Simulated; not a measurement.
Q: Neutral francium: order these configurations by energy. All-electron calculation, scalar-relativistic Kohn-Sham, LDA (Slater exchange, Perdew-Wang correlation), spin-polarised, spherical densities, finite nucleus; Fermi nuclear charge, rms radius of each element as measured or else 0.836 A^(1/3) + 0.57 fm. Program: a radial shooting solver on a logarithmic mesh with Libxc functionals. Open shells are filled with parallel spins first. [Rn] 5f1; [Rn] 6d1; [Rn] 7p1; [Rn] 7s1.

A: From the lowest, in eV above it: [Rn] 7s1 0.000; [Rn] 7p1 1.756; [Rn] 6d1 2.028; [Rn] 5f1 3.357.

Run times: 4 timed runs behind this needed 0.47 to 5.2 s of wall time each, on one thread (processor not recorded).
